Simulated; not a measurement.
**Nudged elastic band run: CH$_{9}$NOSi**

The input (input.yaml):

```yaml
crystal:
  periodic: [false, false, false]
  atoms:
    - { symbol: Si, position_ang: [-0.127524, 2.100968, 0.259171] }
    - { symbol: "N", position_ang: [-0.622398, 0.459953, 0.589372] }
    - { symbol: H, position_ang: [1.347846, 2.187904, 0.454915] }
    - { symbol: H, position_ang: [-0.556662, 2.347713, -1.158954] }
    - { symbol: O, position_ang: [-0.715562, 3.313917, 1.279278] }
    - { symbol: H, position_ang: [0.47756, -1.810705, -0.525968] }
    - { symbol: C, position_ang: [0.842361, -2.798263, -0.869069] }
    - { symbol: H, position_ang: [-1.511561, 0.092643, 0.240089] }
    - { symbol: H, position_ang: [-0.362877, -0.000376, 1.466998] }
    - { symbol: H, position_ang: [-1.671126, 3.497504, 1.220212] }
    - { symbol: H, position_ang: [1.661043, -3.143114, -0.208086] }
    - { symbol: H, position_ang: [1.222345, -2.712501, -1.905053] }
    - { symbol: H, position_ang: [0.016357, -3.535541, -0.843004] }
basis:
  gaussian: { orbitals: def2-SVP }
hamiltonian:
  xc: blyp
neb:
  order_check: false
  images: 5
  f_tol: 0.05
  max_iterations: 60
  final_atoms:
    - { symbol: Si, position_ang: [1.04332646, 0.58505353, -0.79476418] }
    - { symbol: "N", position_ang: [-2.53871304, 0.36343701, 1.76005331] }
    - { symbol: H, position_ang: [2.32089044, 1.36176307, -0.87315096] }
    - { symbol: H, position_ang: [0.08895616, 1.08987182, -1.8499619] }
    - { symbol: O, position_ang: [0.43522597, 0.873357, 0.75176483] }
    - { symbol: H, position_ang: [-1.97710106, -0.49132707, 1.85944828] }
    - { symbol: C, position_ang: [1.39259227, -1.24786855, -1.12858683] }
    - { symbol: H, position_ang: [-2.63299313, 0.58581397, 0.76140041] }
    - { symbol: H, position_ang: [-2.03966871, 1.13505233, 2.21967474] }
    - { symbol: H, position_ang: [-0.5046786, 0.6415329, 0.91028598] }
    - { symbol: H, position_ang: [2.09807912, -1.66374974, -0.37977764] }
    - { symbol: H, position_ang: [1.84817141, -1.37427928, -2.13418581] }
    - { symbol: H, position_ang: [0.46571471, -1.85855501, -1.1022992] }
  initial_path:
    images:
      - { positions_ang: [[-0.127524, 2.100968, 0.259171], [-0.622398, 0.459953, 0.589372], [1.347846, 2.187904, 0.454915], [-0.556662, 2.347713, -1.158954], [-0.715562, 3.313917, 1.279278], [0.47756, -1.810705, -0.525968], [0.842361, -2.798263, -0.869069], [-1.511561, 0.092643, 0.240089], [-0.362877, -0.000376, 1.466998], [-1.671126, 3.497504, 1.220212], [1.661043, -3.143114, -0.208086], [1.222345, -2.712501, -1.905053], [0.016357, -3.535541, -0.843004]] }
      - { positions_ang: [[0.02783714, 1.70104099, 0.06836791], [-0.89409455, 0.28784595, 0.51291654], [1.47160294, 1.87143573, 0.06669579], [-0.53260883, 2.0219409, -1.24667991], [-0.31545844, 2.77506735, 1.21927262], [0.16301272, -1.51140153, -0.34471161], [0.83906715, -2.27103546, -0.7137656], [-1.76763305, 0.03781837, 0.09444069], [-0.80759793, -0.02799828, 1.42384941], [-1.20418924, 2.92191421, 1.37206914], [1.65729124, -2.51137468, -0.0351193], [1.22950104, -2.20056224, -1.73857285], [0.13307181, -3.09458933, -0.67886183]] }
      - { positions_ang: [[0.18319828, 1.30111398, -0.12243518], [-1.1657911, 0.11573891, 0.43646109], [1.59535987, 1.55496745, -0.32152343], [-0.50855566, 1.69616881, -1.33440582], [0.08464513, 2.2362177, 1.15926723], [-0.15153456, -1.21209805, -0.16345522], [0.83577331, -1.74380791, -0.55846219], [-2.0237051, -0.01700625, -0.05120762], [-1.25231886, -0.05562056, 1.38070082], [-0.73725247, 2.34632443, 1.52392628], [1.65353948, -1.87963536, 0.1378474], [1.23665707, -1.68862348, -1.57209271], [0.24978661, -2.65363765, -0.51471966]] }
      - { positions_ang: [[0.33855942, 0.90118697, -0.31323826], [-1.43748766, -0.05636814, 0.36000563], [1.71911681, 1.23849918, -0.70974264], [-0.48450249, 1.37039671, -1.42213173], [0.48474869, 1.69736804, 1.09926185], [-0.46608184, -0.91279458, 0.01780117], [0.83247946, -1.21658037, -0.40315879], [-2.27977715, -0.07183088, -0.19685593], [-1.69703979, -0.08324284, 1.33755223], [-0.27031571, 1.77073464, 1.67578343], [1.64978772, -1.24789604, 0.3108141], [1.24381311, -1.17668471, -1.40561256], [0.36650142, -2.21268598, -0.35057749]] }
      - { positions_ang: [[0.57348177, 0.79580916, -0.4737469], [-1.80456278, 0.08356691, 0.82668819], [1.91970802, 1.27958714, -0.76421208], [-0.2933496, 1.27688841, -1.56474179], [0.46824112, 1.4226977, 0.98342951], [-0.96975491, -0.77230541, 0.63168354], [1.01918373, -1.22700976, -0.64496813], [-2.39751581, 0.14738407, 0.12256285], [-1.81124943, 0.32285555, 1.63159307], [-0.34843667, 1.39433406, 1.42061761], [1.79921819, -1.38651394, 0.08061685], [1.44526587, -1.24254957, -1.64847031], [0.39957252, -2.09464232, -0.6011514]] }
      - { positions_ang: [[0.80840411, 0.69043134, -0.63425554], [-2.17163791, 0.22350196, 1.29337075], [2.12029923, 1.32067511, -0.81868152], [-0.10219672, 1.18338012, -1.70735185], [0.45173354, 1.14802735, 0.86759717], [-1.47342798, -0.63181624, 1.24556591], [1.205888, -1.23743915, -0.88677748], [-2.51525447, 0.36659902, 0.44198163], [-1.92545907, 0.72895394, 1.9256339], [-0.42655764, 1.01793348, 1.1654518], [1.94864865, -1.52513184, -0.1495804], [1.64671864, -1.30841442, -1.89132806], [0.43264362, -1.97659867, -0.8517253]] }
      - { positions_ang: [[1.04332646, 0.58505353, -0.79476418], [-2.53871304, 0.36343701, 1.76005331], [2.32089044, 1.36176307, -0.87315096], [0.08895616, 1.08987182, -1.8499619], [0.43522597, 0.873357, 0.75176483], [-1.97710106, -0.49132707, 1.85944828], [1.39259227, -1.24786855, -1.12858683], [-2.63299313, 0.58581397, 0.76140041], [-2.03966871, 1.13505233, 2.21967474], [-0.5046786, 0.6415329, 0.91028598], [2.09807912, -1.66374974, -0.37977764], [1.84817141, -1.37427928, -2.13418581], [0.46571471, -1.85855501, -1.1022992]] }
```

Launched with:

```bash
$ dft run input.yaml --threads 2 --pin off --max-ram 3072MiB --backend cpu --events-out ev --progress --plain --runs-dir out
```

Output, in part (warnings, iteration lines, the closing report on the highest movable image, with atoms numbered from 0):

```
NEB end point (image 0): max|allowed force component| = 1.905e-2 eV/Å (the criterion of neb.relax_end_points is 1.000e-2)
NEB end point (image 6): max|allowed force component| = 2.333e-2 eV/Å (the criterion of neb.relax_end_points is 1.000e-2)
NEB iter   1: max|band force component| = 1.371e1 eV/Å  barrier→ = 3.7920 eV  barrier← = 3.1780 eV  Δτ_max = 0.2000 Å  (192 SCF iters)
NEB iter   2: max|band force component| = 3.643e0 eV/Å  barrier→ = 2.9561 eV  barrier← = 2.3421 eV  Δτ_max = 0.2000 Å  (156 SCF iters)
NEB iter   3: max|band force component| = 1.868e0 eV/Å  barrier→ = 2.9107 eV  barrier← = 2.2966 eV  Δτ_max = 0.2000 Å  (149 SCF iters)
NEB iter   4: max|band force component| = 8.209e-1 eV/Å  barrier→ = 2.8442 eV  barrier← = 2.2301 eV  Δτ_max = 0.2000 Å  (141 SCF iters)
NEB iter   5: max|band force component| = 1.495e0 eV/Å  barrier→ = 2.6259 eV  barrier← = 2.0118 eV  Δτ_max = 0.1009 Å  (148 SCF iters)
NEB iter   6: max|band force component| = 1.478e0 eV/Å  barrier→ = 2.3185 eV  barrier← = 1.7045 eV  Δτ_max = 0.1008 Å  (143 SCF iters)
NEB iter   7: max|band force component| = 1.176e0 eV/Å  barrier→ = 2.2501 eV  barrier← = 1.6360 eV  Δτ_max = 0.1019 Å  (147 SCF iters)
NEB iter   8: max|band force component| = 1.172e0 eV/Å  barrier→ = 1.9467 eV  barrier← = 1.3326 eV  Δτ_max = 0.0998 Å  (145 SCF iters)
NEB iter   9: max|band force component| = 7.065e-1 eV/Å  barrier→ = 1.8030 eV  barrier← = 1.1890 eV  CI = image 3  Δτ_max = 0.1981 Å  (148 SCF iters)
NEB iter  10: max|band force component| = 1.187e0 eV/Å  barrier→ = 1.8111 eV  barrier← = 1.1970 eV  CI = image 3  Δτ_max = 0.1984 Å  (145 SCF iters)
NEB iter  11: max|band force component| = 1.209e0 eV/Å  barrier→ = 1.8290 eV  barrier← = 1.2149 eV  CI = image 3  Δτ_max = 0.2000 Å  (143 SCF iters)
NEB iter  12: max|band force component| = 1.284e0 eV/Å  barrier→ = 1.9554 eV  barrier← = 1.3414 eV  CI = image 3  Δτ_max = 0.1990 Å  (145 SCF iters)
NEB iter  13: max|band force component| = 1.441e0 eV/Å  barrier→ = 2.1213 eV  barrier← = 1.5072 eV  CI = image 3  Δτ_max = 0.2000 Å  (143 SCF iters)
NEB iter  14: max|band force component| = 9.804e-1 eV/Å  barrier→ = 2.7212 eV  barrier← = 2.1072 eV  CI = image 3  Δτ_max = 0.2000 Å  (152 SCF iters)
NEB iter  15: max|band force component| = 7.349e-1 eV/Å  barrier→ = 2.9404 eV  barrier← = 2.3264 eV  CI = image 3  Δτ_max = 0.1977 Å  (150 SCF iters)
NEB iter  16: max|band force component| = 3.478e-1 eV/Å  barrier→ = 2.8642 eV  barrier← = 2.2502 eV  CI = image 3  Δτ_max = 0.1132 Å  (145 SCF iters)
NEB iter  17: max|band force component| = 3.745e-1 eV/Å  barrier→ = 2.8328 eV  barrier← = 2.2187 eV  CI = image 3  Δτ_max = 0.0568 Å  (142 SCF iters)
NEB iter  18: max|band force component| = 2.575e-1 eV/Å  barrier→ = 2.8204 eV  barrier← = 2.2063 eV  CI = image 3  Δτ_max = 0.1128 Å  (150 SCF iters)
NEB iter  19: max|band force component| = 9.413e-2 eV/Å  barrier→ = 2.7988 eV  barrier← = 2.1847 eV  CI = image 3  Δτ_max = 0.0813 Å  (148 SCF iters)
NEB iter  20: max|band force component| = 8.988e-2 eV/Å  barrier→ = 2.7908 eV  barrier← = 2.1768 eV  CI = image 3  Δτ_max = 0.0409 Å  (142 SCF iters)
NEB iter  21: max|band force component| = 8.358e-2 eV/Å  barrier→ = 2.7864 eV  barrier← = 2.1723 eV  CI = image 3  Δτ_max = 0.0407 Å  (150 SCF iters)
NEB iter  22: max|band force component| = 7.551e-2 eV/Å  barrier→ = 2.7825 eV  barrier← = 2.1685 eV  CI = image 3  Δτ_max = 0.0813 Å  (149 SCF iters)
NEB iter  23: max|band force component| = 7.501e-2 eV/Å  barrier→ = 2.7752 eV  barrier← = 2.1611 eV  CI = image 3  Δτ_max = 0.0813 Å  (146 SCF iters)
NEB iter  24: max|band force component| = 9.216e-2 eV/Å  barrier→ = 2.7680 eV  barrier← = 2.1539 eV  CI = image 3  Δτ_max = 0.0407 Å  (145 SCF iters)
NEB iter  25: max|band force component| = 8.181e-2 eV/Å  barrier→ = 2.7643 eV  barrier← = 2.1502 eV  CI = image 3  Δτ_max = 0.0407 Å  (149 SCF iters)
NEB iter  26: max|band force component| = 8.438e-2 eV/Å  barrier→ = 2.7606 eV  barrier← = 2.1465 eV  CI = image 3  Δτ_max = 0.0813 Å  (149 SCF iters)
NEB iter  27: max|band force component| = 8.808e-2 eV/Å  barrier→ = 2.7531 eV  barrier← = 2.1390 eV  CI = image 3  Δτ_max = 0.1440 Å  (147 SCF iters)
NEB iter  28: max|band force component| = 9.791e-2 eV/Å  barrier→ = 2.7394 eV  barrier← = 2.1253 eV  CI = image 3  Δτ_max = 0.0723 Å  (146 SCF iters)
NEB iter  29: max|band force component| = 1.029e-1 eV/Å  barrier→ = 2.7323 eV  barrier← = 2.1183 eV  CI = image 3  Δτ_max = 0.0365 Å  (146 SCF iters)
NEB iter  30: max|band force component| = 9.015e-2 eV/Å  barrier→ = 2.7289 eV  barrier← = 2.1148 eV  CI = image 3  Δτ_max = 0.0362 Å  (148 SCF iters)
NEB iter  31: max|band force component| = 8.655e-2 eV/Å  barrier→ = 2.7253 eV  barrier← = 2.1113 eV  CI = image 3  Δτ_max = 0.0362 Å  (149 SCF iters)
NEB iter  32: max|band force component| = 8.578e-2 eV/Å  barrier→ = 2.7219 eV  barrier← = 2.1078 eV  CI = image 3  Δτ_max = 0.0722 Å  (151 SCF iters)
NEB iter  33: max|band force component| = 7.671e-2 eV/Å  barrier→ = 2.7151 eV  barrier← = 2.1010 eV  CI = image 3  Δτ_max = 0.0722 Å  (147 SCF iters)
NEB iter  34: max|band force component| = 7.943e-2 eV/Å  barrier→ = 2.7089 eV  barrier← = 2.0948 eV  CI = image 3  Δτ_max = 0.0722 Å  (142 SCF iters)
NEB iter  35: max|band force component| = 5.600e-2 eV/Å  barrier→ = 2.7030 eV  barrier← = 2.0889 eV  CI = image 3  Δτ_max = 0.0721 Å  (146 SCF iters)
NEB iter  36: max|band force component| = 6.933e-2 eV/Å  barrier→ = 2.6982 eV  barrier← = 2.0842 eV  CI = image 3  Δτ_max = 0.0362 Å  (147 SCF iters)
NEB iter  37: max|band force component| = 5.204e-2 eV/Å  barrier→ = 2.6959 eV  barrier← = 2.0819 eV  CI = image 3  Δτ_max = 0.0362 Å  (150 SCF iters)
NEB iter  38: max|band force component| = 5.123e-2 eV/Å  barrier→ = 2.6940 eV  barrier← = 2.0799 eV  CI = image 3  Δτ_max = 0.0362 Å  (149 SCF iters)
NEB iter  39: max|band force component| = 4.164e-2 eV/Å  barrier→ = 2.6923 eV  barrier← = 2.0782 eV  CI = image 3  Δτ_max = 0.0000 Å  (294 SCF iters)
Total energy: -12589.26317704 eV, -462.6468884473 hartree
Atom 0 at     0.265564     0.857970     0.015960 Å, force    -0.025365    -0.002407    -0.014507 eV/Å
Atom 1 at    -1.072324    -0.276064     0.854136 Å, force     0.004024     0.008375     0.019136 eV/Å
Atom 2 at     1.602961     0.718927     0.657986 Å, force     0.003588     0.000776     0.003393 eV/Å
Atom 3 at    -0.104544     1.105495    -1.418142 Å, force     0.001994    -0.000436    -0.005689 eV/Å
Atom 4 at    -0.130880     2.368652     0.735719 Å, force     0.010639     0.017807     0.041655 eV/Å
Atom 5 at    -0.460719    -1.015448     0.174201 Å, force     0.018691    -0.006463     0.000124 eV/Å
Atom 6 at     0.768265    -1.321978    -0.787603 Å, force    -0.037790     0.014025    -0.018812 eV/Å
Atom 7 at    -2.065700    -0.088340     0.651195 Å, force     0.004052    -0.007824    -0.007928 eV/Å
Atom 8 at    -0.957465    -0.407315     1.870092 Å, force    -0.003201     0.007457     0.000986 eV/Å
Atom 9 at    -0.836543     2.873875     0.291800 Å, force     0.003833    -0.029457    -0.029404 eV/Å
Atom 10 at     1.319842    -2.030052    -0.126454 Å, force     0.002630    -0.005966     0.002319 eV/Å
Atom 11 at     1.537547    -0.855906    -1.441555 Å, force     0.010599    -0.004250     0.007334 eV/Å
Atom 12 at     0.133798    -1.929713    -1.477434 Å, force     0.006307     0.008363     0.001391 eV/Å
Dipole moment:    -0.719834    -0.027165     0.239053 e Å
```

The run converged. Neighbouring images differ by up to 2.6 eV, so the band resolves the path poorly. A vibrational analysis at the climbing image gives one clearly imaginary mode, 1059i cm⁻¹: a first-order saddle point. The orbitals stay closed-shell, which can raise the energy where a bond breaks towards radicals; this wasn't checked here.

Final band (atoms are numbered from 1 in the order of the input):

```tsv
image	path coordinate (Å)	energy (kJ/mol)	Si1–N2 (Å)	H6–C7 (Å)	Si1–C7 (Å)
0	0.00	0.0	1.75	1.11	5.12
1	1.88	1.6	1.74	1.11	4.46
2	3.76	10.4	1.74	1.11	3.55
3	5.64	259.8	1.94	1.59	2.38
4	7.87	107.8	2.94	2.38	1.94
5	10.10	61.6	4.22	3.28	1.90
6	12.33	59.2	4.41	4.57	1.90
```

The run took 3.9 min on 2 threads of Intel(R) Xeon(R) Platinum 8488C (Sapphire Rapids), on a shared host, peak memory 0.16 GiB.
